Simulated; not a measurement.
Results of a calculation; reference values are marked as such.
Fm67+, 33 electrons, occupied as [Ar] 3d10 4s2 4p3.

Code: a radial shooting solver on a logarithmic mesh with Libxc functionals. Model: scalar-relativistic Kohn-Sham, PBE, spin-polarised, spherical densities, finite nucleus; open shells are filled with parallel spins first (spin-orbit coupling, left out, can overturn this in heavy ions); Fermi nuclear charge, rms radius 5.89 fm (estimated from 0.836 A^(1/3) + 0.57 fm).

Energy parts (eV):
| part | energy |
|---|---|
| total | -834624.43 |
| kinetic | 1042147.17 |
| electron-nucleus | -1994718.13 |
| Hartree | 128175.96 |
| exchange-correlation | -10229.43 |

Orbitals (lengths in bohr, moments of r in powers of bohr; r(max) is where P^2 peaks; r(90%) holds 90 % of the orbital's charge):
orbital  occ.  eigenvalue (eV)       <r^4>      <r^2>  r(90%)    r(max)
1s up       1        -146911.2   1.239e-07  0.0002050  0.0224  0.006920
1s down     1        -146906.0   1.239e-07  0.0002049  0.0224  0.006920
2s up       1        -31847.83  0.00001610   0.003017  0.0788   0.04222
2s down     1        -31844.94  0.00001610   0.003016  0.0788   0.04222
2p up       3        -26449.43  0.00001605   0.002830  0.0787   0.03703
2p down     3        -26445.19  0.00001605   0.002830  0.0787   0.03703
3s up       1        -11236.47   0.0005306    0.01882   0.188    0.1193
3s down     1        -11231.98   0.0005297    0.01881   0.188    0.1194
3p up       3        -9745.309   0.0006579    0.02064   0.199    0.1238
3p down     3        -9740.239   0.0006561    0.02062   0.199    0.1238
3d up       5        -8663.984   0.0004943    0.01707   0.186    0.1012
3d down     5        -8659.311   0.0004926    0.01705   0.186    0.1012
4s up       1        -5499.490    0.007293    0.07256   0.359    0.2517
4s down     1        -5477.190    0.007295    0.07252   0.359    0.2514
4p up       3        -4942.747    0.009267    0.08136   0.382    0.2670
4p down     0        -4920.169    0.009293    0.08143   0.382    0.2668

The highest occupied level is 4p up at -4942.7 eV. Summed over all electrons, <r^2> = 0.7446 bohr^2, which gives a Langevin (diamagnetic) susceptibility term of -0.59 x 10^-6 cm^3/mol. The density falls to 0.001 e/bohr^3 at r = 0.69 bohr. Spin moment in Bohr magnetons: 3. The spin density at the nucleus is -387.1 e/bohr^3 (1s -309.9, 2s 106.4, 3s 52.2, 4s -235.8). For comparison, the ionisation energy in NIST's Atomic Spectra Database is 4840 eV (theoretical). In exact Kohn-Sham theory the highest level is minus the ionisation energy, but local and semilocal functionals leave it too shallow, through self-interaction and a potential that decays too fast; potentials with the right tail come closer.

Timing: the run behind this took 0.18 s on one thread (processor not recorded).
